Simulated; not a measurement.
Si, 14 electrons, occupied as [Ne] 3s2 3p2.

All-electron calculation, scalar-relativistic Kohn-Sham, PBEsol, spin-polarised, spherical densities, finite nucleus; open shells are filled with parallel spins first; Fermi nuclear charge, rms radius 3.1224 fm. Program: a radial shooting solver on a logarithmic mesh with Libxc functionals.

Energy parts (Ry):
total: -578.65449
kinetic: 579.96338
electron-nucleus: -1382.71559
Hartree: 264.35719
exchange-correlation: -40.25947

Orbitals (lengths in bohr, moments of r in powers of bohr):
orbital  occ.  eigenvalue (Ry)     <r>    <r^2>
1s up       1        -130.9837  0.1114  0.01672
1s down     1        -130.9726  0.1114  0.01672
2s up       1        -10.21231  0.5689   0.3871
2s down     1        -10.20039  0.5688   0.3867
2p up       3         -7.00222  0.5382   0.3660
2p down     3         -6.98610  0.5379   0.3652
3s up       1         -0.83248   2.164    5.446
3s down     1         -0.70969   2.166    5.488
3p up       2         -0.33709   2.743    8.996
3p down     0         -0.21886   2.863    9.972

The highest occupied level is 3p up at -4.586 eV. The spin density at the nucleus is -0.1878 e/bohr^3 (1s -0.0976, 2s 0.0398, 3s -0.1300). The density falls to 0.001 e/bohr^3 at r = 4.41 bohr. Summed over all electrons, <r^2> = 31.93 bohr^2, which gives a Langevin (diamagnetic) susceptibility term of -25.3 x 10^-6 cm^3/mol.

Time and hardware: the calculation behind this needed 0.16 s of wall time on one thread (processor not recorded).
